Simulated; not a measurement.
System: CBrF$_{3}$, charge 0, multiplicity 1. SMILES: C(F)(F)(Br)F
Geometry: optimised at B3LYP-D3(BJ)/def2-TZVP.

Wanted: vertical triplet-singlet gap (E(triplet) - E(singlet); each state is the SCF solution reached for its spin; the molecule has degenerate orbitals, so one determinant may break the symmetry), in eV. Correlated levels leave the core frozen unless marked. Open shells are spin-unrestricted. No spin-orbit coupling. The frozen core is the preceding noble-gas configuration, with the filled d and f shells of earlier blocks. No relativistic terms. CBS(X,Y): correlation extrapolated as X^-3; Hartree-Fock from the larger set.

| level | program | vertical triplet-singlet gap (eV) |
|---|---|---|
| SCS-MP2/aug-cc-pVQZ | unnamed code | 5.86 |
| CCSD(T)/CBS(aug-cc-pVTZ,aug-cc-pVQZ) | unnamed code | (withheld) |

Problem. Complete the blanks.

Solution. 
- CCSD(T)/CBS(aug-cc-pVTZ,aug-cc-pVQZ), vertical triplet-singlet gap (eV): 5.73
